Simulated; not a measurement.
Species: C2H3F2, charge 0, multiplicity 2. It need not be the lowest isomer of its formula. 
Structure (B3LYP-D3(BJ)/def2-TZVP minimum search):
SMILES: [CH2]C(F)F
```xyz
7

C      1.3722     0.0569     0.2737
C     -0.0995    -0.0259     0.3238
F     -0.6671     1.0911    -0.2380
F     -0.5476    -1.1179    -0.3777
H      1.8531     1.0183     0.3687
H      1.9543    -0.8515     0.2505
H     -0.5116    -0.1122     1.3373
```
Charge 0, spin multiplicity 2.

Total electronic energies in hartree. Correlated levels leave the core frozen unless marked. Open shells are spin-unrestricted. No spin-orbit coupling. Non-relativistic unless marked X2C. Basis-set limits of correlation are two-point, X^-3; Hartree-Fock from the larger set (for Q and 5 zeta extrapolated as (X+1)exp(-9√X)). [CCSD(T)-MP2]/basis is that difference in the basis named.

```
level                                                     program  energy (Eh)
-------------------------------------------------  --------------  -----------
HF/STO-3G                                                 unnamed   -272.56640
HF/CBS(cc-pVQZ,cc-pV5Z)                                   unnamed    -276.4450
r2SCANh-D4/def2-TZVPD                             unnamed + dftd4   -277.61749
r2SCAN0/def2-TZVPD                                        unnamed   -277.59645
wB97X-V/def2-TZVPD                                        unnamed            ?
B2GP-PLYP-D4/def2-TZVPD                           unnamed + dftd4            ?
B2PLYP/def2-TZVPD                                         unnamed   -277.57741
MP2/STO-3G                                                unnamed   -272.67937
MP2/cc-pVDZ                                               unnamed   -276.94271
SCS-MP2/cc-pVTZ                                           unnamed   -277.20897
CCSD/CBS(aug-cc-pVTZ,aug-cc-pVQZ)                         unnamed    -277.3745
X2C-CCSD(T)/cc-pVTZ-DK                                    unnamed   -277.47497
RI-MP2/CBS(cc-pVTZ,cc-pVQZ)+[CCSD(T)-MP2]/cc-pVQZ         unnamed    -277.4088
CCSD(T)/CBS(cc-pVTZ,cc-pVQZ)                              unnamed    -277.4072
CCSD(T)/CBS(cc-pVQZ,cc-pV5Z)                              unnamed    -277.4143
```

Question: What belongs in the gaps?

Answer: 
- wB97X-V/def2-TZVPD, energy (Eh): -277.66463
- B2GP-PLYP-D4/def2-TZVPD, energy (Eh): -277.53133
